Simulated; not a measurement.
Spin states of MoN, started linear. Each multiplicity (2, 4, 6) was relaxed separately from this start (or a copy with other small noise):

```xyz
2

Mo    -0.0221    -0.0147    -1.1058
N      0.0221     0.0147     1.1058
```

Charge 0. Energies are electronic, without zero-point terms. Only these multiplicities were tried. The multiplicity alone is fixed; the spatial state is the one that the search reached.

Results with B3LYP (VWN5)/def2-TZVP with def2 ECPs (unrestricted):

```tsv
state	ΔE (kcal/mol)	<S²>	point group	bonding	Hessian
doublet	13.7	1.75	C∞v	same bonds	minimum
quartet	0.0	3.81	C∞v	same bonds	minimum
sextet	70.1	8.81	C∞v	same bonds	minimum
```

- doublet: Distances (Å): Mo1–N2 1.616.
- quartet: Distances (Å): Mo1–N2 1.627.
- sextet: Bond lengths (Å): Mo1–N2 1.844.

Spin–orbit coupling is left out, which matters for heavy atoms.
doublet: <S²> is 1.75 against 0.75 for a pure state, so the energy is that of a mixture of spin states.
